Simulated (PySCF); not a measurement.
Choosing a molecule for a target property.

All species are isolated and taken at one optimised geometry, non-relativistic unless stated. Electronic properties by PySCF.

Dipoles, sizes and rotational constants follow the conformer. The torsions of the flexible species, by atom-mapped SMILES:
- `[CH3:1]/[N:2]=[CH:3]/[CH:4]1[CH2:5][O:6][CH2:7]1`: N2–C3–C4–C5 -131°
- `[CH3:1]/[CH:2]=[CH:3]/[NH:4][C:5]([CH3:6])=[O:7]`: C2–C3–N4–C5 -179°, C3–N4–C5–C6 180°
- `[CH2:1]=[C:2]([CH2:3][CH3:4])[C:5]([NH2:6])=[O:7]`: C1–C2–C3–C4 96°, C1–C2–C5–N6 40°, H–N6–C5–C2 3°, H–N6–C5–C2 180°
- `[F:1][C:2]([F:3])([F:4])[CH2:5][NH+:6]1[CH2:7][CH2:8][CH2:9]1`: F1–C2–C5–N6 -67°, C2–C5–N6–C7 73°
- `[CH2:1]=[CH:2][CH2:3][CH2:4][NH:5][CH:6]=[O:7]`: C1–C2–C3–C4 -110°, C2–C3–C4–N5 -65°, C3–C4–N5–C6 -105°, C4–N5–C6–O7 -3°

The conformers of `C[C@@H]1CCNC1=O` and `FC(F)(F)[C@@H]1CCC[NH2+]1` aren't listed.

Problem. Wanted: HOMO–LUMO gap below 6.8 eV (PBE0/def2-SVPD) and HOMO energy above -7.2 eV (PBE0/def2-SVPD), at GFN2-xTB geometries. Which candidate meets both?
A. `C=C(CC)C(N)=O`
B. `C(F)(F)(F)[C@H]1[NH2+]CCC1`
C. `FC(F)(F)C[NH+]1CCC1`
D. `C/N=C/C1COC1`
E. `C[C@@H]1CCNC1=O`
F. `C/C=C/NC(C)=O`

Solution. F. Computed values:
```csv
species,HOMO–LUMO gap,HOMO energy
C/C=C/NC(C)=O,6.31 eV,-6.42 eV
C=C(CC)C(N)=O,6.55 eV,-7.42 eV
C/N=C/C1COC1,7.01 eV,-7.32 eV
C[C@@H]1CCNC1=O,7.63 eV,-7.15 eV
C(F)(F)(F)[C@H]1[NH2+]CCC1,9.97 eV,-14.54 eV
FC(F)(F)C[NH+]1CCC1,10.49 eV,-14.88 eV
```

Problem. Wanted: static isotropic polarisability below 73 au (PBE0/def2-SVPD) and electronic spatial extent ⟨r²⟩ about the centre of nuclear charge above 1100 bohr² (PBE0/def2-SVPD), at GFN2-xTB geometries. Which candidate meets both?
A. `FC(F)(F)C[NH+]1CCC1`
B. `O=C(C)N/C=C/C`
C. `C=CCCNC=O`
D. `C/N=C/C1COC1`

Solution. A. Computed values:
| species | static isotropic polarisability | electronic spatial extent ⟨r²⟩ about the centre of nuclear charge |
| --- | --- | --- |
| FC(F)(F)C[NH+]1CCC1 | 62.1 au | 1292 bohr² |
| C/N=C/C1COC1 | 72.1 au | 997 bohr² |
| C=CCCNC=O | 73.9 au | 1060 bohr² |
| O=C(C)N/C=C/C | 78.3 au | 1135 bohr² |

Run times: 7 timed runs behind this (TDDFT PBE0/def2-SVPD; inputs of 16 to 18 atoms) needed 29 s to 1.7 min of wall time each (median 39 s), on one thread of various Arm Neoverse and Intel Xeon processors (where recorded). Some hosts were shared with other jobs, which can slow a run.
